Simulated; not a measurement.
```yaml
crystal:
  periodic: [false, false, false]
  atoms:
    - {symbol: Co, position_ang: [-1.082776, -0.436736, -0.331387]}
    - {symbol: Co, position_ang: [0.337838, 1.081146, -0.435815]}
    - {symbol: Si, position_ang: [0.744939, -0.644400, 0.767202]}
basis:
  gaussian: {orbitals: def2-TZVP, initial_orbitals: start.molden}
hamiltonian: {xc: pbe}
correlation: {method: rpa}
scf: {omitted_lower_state_checks: [starts]}
```

The file start.molden holds the orbitals of an earlier run on this structure, at another level or in another basis.

```sh
$ dft run in.yaml --threads 4 --pin off --events-out ev --progress --plain --max-ram 3916MiB
```

Output, abridged:

```
Functional definition: PBE
1102 factors; integrals over basis functions are off by at most 6.4e-4 eV
mean field evaluation 1: about -83113.8168 eV, gradient 1.2e1 eV
mean field evaluation 2: about -83114.3399 eV, gradient 2.6e0 eV
mean field evaluation 4: about -83114.3657 eV, gradient 2.7e-1 eV
mean field evaluation 8: about -83114.3673 eV, gradient 4.3e-4 eV
mean field -83114.36728742 eV, -3054.3966608711 hartree, gradient 1.5e-6 eV, S^2 0.000000; 0 other end points of the search recorded, 0 dependent functions left out; unrestricted orbitals would lower it
mean field evaluation 16: about -83025.0183 eV, gradient 1.0e1 eV
mean field evaluation 32: about -83033.5772 eV, gradient 4.7e-1 eV
15 core orbitals not correlated, not the lowest: weight in the atoms' cores, before any rotation towards them, 1.000 or more for the frozen orbitals, at most 0.000 for the correlated occupied ones
reference -83019.49599386 eV, -3050.9102051389 hartree; 19, 19 occupied and 93, 93 virtual orbitals, 1102 factors
Error: the energy between an occupied orbital and the lowest state that it is excited into in its spin channel is -0.1158 eV and must be positive: a state without a gap has no random-phase energy
```

Problem. Can the result of this run be used?

Solution. No. The run stopped with an error. The reference has no gap: an occupied orbital lies above an empty one, and the correlation energy can't be formed.

Cost: the calculation behind this (3 atoms in its input) lasted 12 s of wall time on 4 threads of Arm Neoverse V2. The host was shared, so the time is rough. The program was a development build.
